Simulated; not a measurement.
Geometry optimisation, DFT LDA, scalar-relativistic, plane waves, PAW.

Input:

```yaml
accuracy: low
crystal:
  lattice:
    - [0.0, 5.43, 5.43]
    - [5.43, 0.0, 5.43]
    - [5.43, 5.43, 0.0]
  atoms:
    - { symbol: Si, position: [0.0, 0.0, 0.0] }
    - { symbol: Si, position: [0.125, 0.125, 0.125] }
    - { symbol: Si, position: [0.0, 0.0, 0.5] }
    - { symbol: Si, position: [0.125, 0.125, 0.625] }
    - { symbol: Si, position: [0.0, 0.5, 0.0] }
    - { symbol: Si, position: [0.125, 0.625, 0.125] }
    - { symbol: Si, position: [0.0, 0.5, 0.5] }
    - { symbol: Si, position: [0.125, 0.625, 0.625] }
    - { symbol: Si, position: [0.5, 0.0, 0.0] }
    - { symbol: Si, position: [0.625, 0.125, 0.125] }
    - { symbol: Si, position: [0.5, 0.0, 0.5] }
    - { symbol: Si, position: [0.625, 0.125, 0.625] }
    - { symbol: Si, position: [0.5, 0.5, 0.0] }
    - { symbol: Si, position: [0.625, 0.625, 0.125] }
    - { symbol: Si, position: [0.5, 0.5, 0.5] }
    - { symbol: Si, position: [0.625, 0.625, 0.625] }
    - { symbol: P, position: [0.2464519, 0.2503426, 0.2522604], spin: 1.0 }
magnetization:
  spin_polarized: true
basis:
  ecutwfc: 420.0
kpoints:
  mp_grid: { grid: [2, 2, 2] }
hamiltonian:
  xc: lda
  pseudopotentials: { kind: paw, paw: { folder: soft_1 } }
scf:
  occupations: { method: fermi_dirac, width: 0.05 }
  lower_state_search: "off"
relax:
  f_tol: 0.08
  max_steps: 25
  adjacent_minimum: "off"
```

Launched with:

```bash
$ dft run input.yaml --threads 1 --pin off --max-ram 3072MiB --backend cpu --events-out ev --progress --plain --runs-dir out
```

Q: Where does it end, and by what steps?

A: The forces met the threshold. Limits of this set-up: coarse k mesh, PAW files made for another functional, low accuracy level. After 2 steps the energy has fallen by 0.091 eV; Si3 moved furthest, 0.04 Å.

```csv
step,energy less start (eV),largest force component (eV/Å),accepted
0,0.0000,0.582,yes
1,-0.0832,0.174,yes
2,-0.0912,0.028,yes
```

```xyz
17
Lattice="0.0000 5.4300 5.4300 5.4300 0.0000 5.4300 5.4300 5.4300 0.0000" Properties=species:S:1:pos:R:3
Si 0.003 -0.002 -0.004
Si 1.345 1.346 1.346
Si 2.714 2.715 -0.042
Si 4.085 4.086 1.345
Si 2.714 -0.041 2.716
Si 4.083 1.346 4.084
Si 5.472 2.715 2.716
Si 6.777 4.083 4.083
Si -0.039 2.715 2.716
Si 1.349 4.081 4.081
Si 2.714 5.469 2.716
Si 4.082 6.778 4.082
Si 2.714 2.715 5.468
Si 4.081 4.081 6.779
Si 5.429 5.430 5.431
Si 6.778 6.778 6.779
P 2.726 2.710 2.702
```

The run took 31 s on 1 thread of Arm Neoverse V2, with other jobs on the host, peak memory 0.6 GiB.
